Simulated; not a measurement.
Results of a calculation; reference values are marked as such.
Zr V, configuration [Ar] 3d10 4s2 4p(1/2: 2, 3/2: 3) 4d(3/2: 1, 5/2: 0) (not the ground configuration).

Level of theory: Dirac Kohn-Sham, relativistic LDA (MacDonald-Vosko exchange, VWN5 correlation), spin-unpolarised, spherical densities, finite nucleus; Fermi nuclear charge, rms radius 4.2694 fm (a radial shooting solver on a logarithmic mesh with Libxc functionals).

Energy parts (eV):
part                       energy
total                  -97604.946
kinetic                100623.993
electron-nucleus      -233942.904
Hartree                 38559.355
exchange-correlation    -2845.390

Orbitals (lengths in bohr, moments of r in powers of bohr; r(max) is where P^2 peaks; r(90%) holds 90 % of the orbital's charge):
| orbital | occ. | eigenvalue (eV) | r(max) | <r> | r(90%) |
|---|---|---|---|---|---|
| 1s1/2 | 2 | -17769.33 | 0.02423 | 0.03719 | 0.0666 |
| 2s1/2 | 2 | -2504.846 | 0.1375 | 0.1628 | 0.252 |
| 2p1/2 | 2 | -2300.760 | 0.1071 | 0.1389 | 0.227 |
| 2p3/2 | 4 | -2215.573 | 0.1108 | 0.1433 | 0.233 |
| 3s1/2 | 2 | -448.4102 | 0.4094 | 0.4596 | 0.681 |
| 3p1/2 | 2 | -371.9293 | 0.3967 | 0.4556 | 0.691 |
| 3p3/2 | 4 | -358.3177 | 0.4058 | 0.4661 | 0.706 |
| 3d3/2 | 4 | -222.3779 | 0.3449 | 0.4500 | 0.724 |
| 3d5/2 | 6 | -219.8764 | 0.3476 | 0.4535 | 0.730 |
| 4s1/2 | 2 | -97.4631 | 1.066 | 1.183 | 1.72 |
| 4p1/2 | 2 | -76.0030 | 1.140 | 1.288 | 1.89 |
| 4p3/2 | 3 | -74.0160 | 1.163 | 1.314 | 1.93 |
| 4d3/2 | 1 | -42.0743 | 1.421 | 1.673 | 2.53 |
| 4d5/2 | 0 | -41.8414 | 1.430 | 1.682 | 2.55 |

The highest occupied level is 4d3/2 at -42.074 eV. Summed over all electrons, <r^2> = 20.74 bohr^2, which gives a Langevin (diamagnetic) susceptibility term of -16.4 x 10^-6 cm^3/mol.

Cost: the run behind this needed 0.22 s of wall time on one thread (processor not recorded).
